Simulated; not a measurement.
C$_{7}$H$_{5}$N, charge -1, doublet (typed; the unrestricted solution is spin-contaminated), geometry from GFN2-xTB (a state made from the parent by changing its charge; the spin is typed, not shown lowest) (a gas-phase anion, which may not be bound at this level).

Here is a job for the program.
Input:
```yaml
crystal:
  periodic: [false, false, false]
  atoms:
    - {symbol: N, position_ang: [3.14477028, 0.55962815, 0.02102041]}
    - {symbol: C, position_ang: [1.98836060, 0.35383906, 0.01329069]}
    - {symbol: C, position_ang: [0.63963724, 0.11382676, 0.00427549]}
    - {symbol: C, position_ang: [-0.31643688, 1.18338098, 0.09267460]}
    - {symbol: C, position_ang: [-1.65509743, 0.92942545, 0.08252361]}
    - {symbol: C, position_ang: [-2.15309489, -0.38315438, -0.01439181]}
    - {symbol: C, position_ang: [-1.23165529, -1.44313803, -0.10181937]}
    - {symbol: C, position_ang: [0.11244861, -1.21968175, -0.09403811]}
    - {symbol: H, position_ang: [0.05563323, 2.20050760, 0.16787074]}
    - {symbol: H, position_ang: [-2.36035453, 1.75536716, 0.15055924]}
    - {symbol: H, position_ang: [-3.21939165, -0.57290741, -0.02151920]}
    - {symbol: H, position_ang: [-1.60774906, -2.46151173, -0.17708301]}
    - {symbol: H, position_ang: [0.81349831, -2.04584114, -0.16206125]}
basis:
  gaussian:
    orbitals: STO-3G
total_charge: -1
magnetization: {spin_polarized: true, initial_magnetization: 1}
correlation: {method: ccsd_t}
```

### Question
Estimate the coupled-cluster correlation energy (without the perturbative part) that CCSD(T)/STO-3G returns for this input.

### Answer
-0.5210 Eh

### Question
Predict the total energy from CCSD(T)/STO-3G.

### Answer
-318.8267 Eh

### Question
What number of basis functions does CCSD(T)/STO-3G give?

### Answer
45

### Question
What SCF-reference <S^2> does CCSD(T)/STO-3G give?

### Answer
1.248

### Question
What MP2 correlation energy does CCSD(T)/STO-3G give?

### Answer
-0.4170 Eh

### Question
Predict the T1 diagnostic from CCSD(T)/STO-3G.

### Answer
0.039

A gas-phase anion may not be bound at this level; its values then depend on the basis.
